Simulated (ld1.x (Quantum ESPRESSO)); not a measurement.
## Reading a pseudo-wave (Es (Z = 99))

Columns: radius, all-electron u(r) and pseudo u(r) of the 6p shell (level -24.50 eV) of einsteinium in the configuration [Xe] 4f14 5d10 5f11 6s2 6p6 6d0 7s2 7p0; revPBE, scalar-relativistic, RRKJ scheme, ld1.x (Quantum ESPRESSO) 7.5.

| r (bohr) | all-electron | pseudo |
| --- | --- | --- |
| 0.182 | 0.1739 | 0.0377 |
| 0.365 | -0.0767 | 0.1441 |
| 0.548 | -0.4773 | 0.2988 |
| 0.730 | -0.1259 | 0.4719 |
| 0.912 | 0.3756 | 0.6345 |
| 1.095 | 0.7262 | 0.7623 |
| 1.277 | 0.8903 | 0.8381 |
| 1.460 | 0.9204 | 0.8584 |
| 1.642 | 0.8704 | 0.8285 |
| 1.825 | 0.7804 | 0.7606 |
| 2.007 | 0.6766 | 0.6709 |
| 2.190 | 0.5727 | 0.5727 |
| 2.372 | 0.4775 | 0.4782 |
| 2.555 | 0.3932 | 0.3933 |
| 2.738 | 0.3210 | 0.3210 |
| 2.920 | 0.2608 | 0.2608 |
| 3.102 | 0.2109 | 0.2109 |
| 3.285 | 0.1698 | 0.1698 |
| 3.468 | 0.1363 | 0.1363 |
| 3.650 | 0.1094 | 0.1094 |
| 3.832 | 0.0875 | 0.0875 |
| 4.015 | 0.0698 | 0.0698 |
| 4.198 | 0.0556 | 0.0556 |
| 4.380 | 0.0443 | 0.0443 |
| 4.562 | 0.0352 | 0.0352 |
| 4.745 | 0.0279 | 0.0279 |

How many radial nodes do the two functions have?

The all-electron 6p function has n − l − 1 = 4 (the table is too coarse to show those close to the nucleus); the pseudo-wave has 0, since the states of the same l below it are removed with the core.

At about which radius was the pseudo-wave matched?

2.70 bohr, where the columns begin to agree (steps of 0.18 bohr).

Is the pseudo-wave norm-conserving?

Yes: the RRKJ scheme keeps the norm inside the radius equal to the all-electron one, which fixes the energy derivative of the logarithmic derivative at the level.

Timing: the run behind this took 2.1 s (wall time) on one thread (processor not recorded).
